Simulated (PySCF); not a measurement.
## At(OH)₃, singlet: data card

All numbers come from PBE0 in PySCF with At def2-SVP with ECP60, O def2-SVP, H def2-SVP; scalar-relativistic core potentials, no spin–orbit coupling; density-fitted integrals.

The structure is a minimum.

```xyz
7
charge 0 multiplicity 1, angstrom
At    0.0006   -0.0128   -0.1689
O     0.0516    0.1301    1.9225
O     2.1282    0.1029   -0.1027
O    -2.1360   -0.0815    0.2267
H    -0.8783   -0.1017    2.1052
H     2.4770   -0.7004    0.3078
H    -2.4729    0.8239    0.2706
```

```json
{
  "Point group": "C1",
  "Bond lengths": "At–O 2.097 Å, At–O 2.132 Å, At–O 2.174 Å, O–H 0.967 Å (×2), O–H 0.976 Å",
  "Bond angles": "At–O–H 98.5°, At–O–H 108.7°, At–O–H 109.1°, O–At–O 81.1°, O–At–O 86.6°, O–At–O 167.7°",
  "Dipole moment": "1.78 D",
  "Principal quadrupole moments (Buckingham, traceless) about the centre of mass": "-13.84, 2.19, 11.64 D Å",
  "Enthalpy at 298.15 K above 0 K": "19.27 kJ/mol",
  "Highest occupied level": "-7.32 eV",
  "Principal polarisabilities": "29.0, 43.1, 67.5 bohr³",
  "Heat capacity Cp at 298.15 K": "95.6 J/(mol K)",
  "Zero-point energy": "105.3 kJ/mol",
  "Lowest empty level": "-2.62 eV",
  "Rotational constants": "0.2374, 0.1043, 0.07342 cm⁻¹",
  "Entropy at 298.15 K and 1 bar": "341.4 J/(mol K)",
  "Atomisation energy without zero-point energy": "1750 kJ/mol",
  "Rotational symmetry number": "1"
}
```

Harmonic modes (masses in u: At 209.987, O 15.995, H 1.008):
```csv
symmetry,ω (cm⁻¹),IR (km/mol)
a,139,3.7
a,166,4.2
a,194,39.7
a,314,107
a,351,90.7
a,501,97.4
a,512,48.0
a,546,112
a,562,33.0
a,866,18.0
a,916,83.3
a,1106,72.7
a,3733,86.5
a,3846,82.7
a,3848,44.0
```

Charges (e):
| atom | Mulliken | Löwdin | polar tensor | Mayer order to At1 |
| --- | --- | --- | --- | --- |
| At1 | 0.99 | 0.96 | 1.41 | – |
| O2 | -0.46 | -0.33 | -0.57 | 0.87 |
| O3 | -0.53 | -0.38 | -0.76 | 0.86 |
| O4 | -0.56 | -0.41 | -0.78 | 0.77 |
| H5 | 0.19 | 0.05 | 0.26 | 0.02 |
| H6 | 0.19 | 0.06 | 0.23 | 0.01 |
| H7 | 0.18 | 0.05 | 0.21 | 0.01 |
Other Mayer orders above 0.3: O–H 0.94, O–H 0.97 (×2).

Mulliken populations on At1 (electrons outside its core potential): s 3.97, p 9.70, d 10.34.

Outer orbital energies (eV). occupied: -11.99, -11.15, -10.87, -9.41, -8.50, -8.25, -8.00, -7.32; empty: -2.62, -0.72, 2.05, 3.13.

Only a few start shapes were tried, so a lower isomer may exist. Spin–orbit coupling, left out here, can matter for elements this heavy.

The final relaxation and frequency run took 97 s on 2 threads of a shared AMD EPYC 9R45 96-Core (Zen 5) host, with 83 basis functions and 39 gradients; the process peaked at 1.4 GiB. Launch command: `OMP_NUM_THREADS=2 python axn.py task.json out`.
